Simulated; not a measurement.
Total energies of `CCC(CC(C)C(=O)OC)C(=O)OC` from the program at PBE-D4/def2-SVP, gas phase (1 Eh = 27.2114 eV = 2625.5 kJ/mol). The reference geometry is relaxed at PBE-D4/def2-SVP.

```xyz
32

C    -1.766   -1.645    0.384
C    -0.523   -1.850   -0.485
C     0.065   -0.548   -1.094
C     0.391    0.538   -0.058
C     1.354    0.095    1.066
C     2.766   -0.222    0.572
C     1.387    1.179    2.135
O     2.321    1.919    2.379
O     0.199    1.237    2.796
C     0.096    2.262    3.790
C    -0.919    0.002   -2.117
O    -1.717    0.903   -1.929
O    -0.834   -0.681   -3.288
C    -1.775   -0.288   -4.294
H    -2.573   -1.123   -0.169
H    -1.546   -1.038    1.286
H    -2.167   -2.618    0.730
H     0.275   -2.349    0.107
H    -0.750   -2.542   -1.322
H     0.976   -0.834   -1.658
H     0.831    1.415   -0.580
H    -0.558    0.898    0.385
H     0.917   -0.799    1.561
H     3.421   -0.539    1.406
H     3.228    0.676    0.115
H     2.755   -1.033   -0.182
H    -0.893    2.131    4.264
H     0.904    2.167    4.543
H     0.170    3.268    3.329
H    -1.561   -0.915   -5.178
H    -1.661    0.786   -4.544
H    -2.816   -0.451   -3.948
```

| state | geometry | energy (Eh) |
| --- | --- | --- |
| charge 0 singlet | reference | -691.50934 |
| charge 1 doublet | reference | -691.19259 |
| charge -1 doublet | reference | -691.45654 |
| free C atom (triplet) | – | -37.75124 |
| free O atom (triplet) | – | -74.91467 |
| free H atom (doublet) | – | -0.49863 |

**Question.** Work out the vertical ionisation energy to the doublet.

**Answer.** E(charge 1 doublet) − E(charge 0 singlet) = -691.19259 − (-691.50934) = 0.31675 Eh = 8.62 eV. For comparison, −ε of the highest occupied level is 6.03 eV at this level, 2.59 eV less.

**Question.** Work out the vertical electron affinity, to the doublet.

**Answer.** E(charge 0 singlet) − E(charge -1 doublet) = -691.50934 − (-691.45654) = -0.05280 Eh = -1.44 eV; negative, so the extra electron isn't bound. The basis lacks diffuse functions, which makes affinities too small.

**Question.** Give the fundamental gap IE − EA, the Mulliken electronegativity (IE + EA)/2 and the hardness (IE − EA)/2.

**Answer.** From the values in Eh: IE − EA = 0.31675 − (-0.05280) = 0.36955 Eh = 10.06 eV; (IE + EA)/2 = 3.59 eV; (IE − EA)/2 = 5.03 eV. The HOMO–LUMO gap of the same run is 5.16 eV, 4.90 eV smaller than the fundamental gap.

**Question.** What is the binding energy per atom against free atoms?

**Answer.** Atoms: 10 × (-37.75124) + 4 × (-74.91467) + 18 × (-0.49863) = -686.14642 Eh. Binding: -686.14642 − (-691.50934) = 5.36292 Eh = 145.93 eV, or 4.56 eV for each of 32 atoms (no zero-point energy, no counterpoise term).

At PBE-D4/def2-SVP the gap within one spin of the charge 1 doublet nearly closes, so an electron or hole may be smeared out by delocalisation error. At PBE-D4/def2-SVP the gap within one spin of the charge -1 doublet nearly closes, so an electron or hole may be smeared out by delocalisation error. At PBE-D4/def2-SVP the highest occupied level of the charge -1 doublet lies above zero (up to 3.78 eV). By energy differences it is unbound by 1.44 eV (vertical, to the charge 0 singlet, at PBE-D4/def2-SVP) and held by the finite basis.

Timing: 3 timed runs behind this (PBE-D4/def2-SVP single point; inputs of 32 atoms) took 14 to 22 s of wall time each, on 6 threads of Intel Xeon at 2.5 GHz. Launch command: `dft run in.yaml --threads 6 --pin off --events-out ev --progress --plain --max-ram 7833MiB`. The hosts were shared, so the times are rough. The program was a development build.
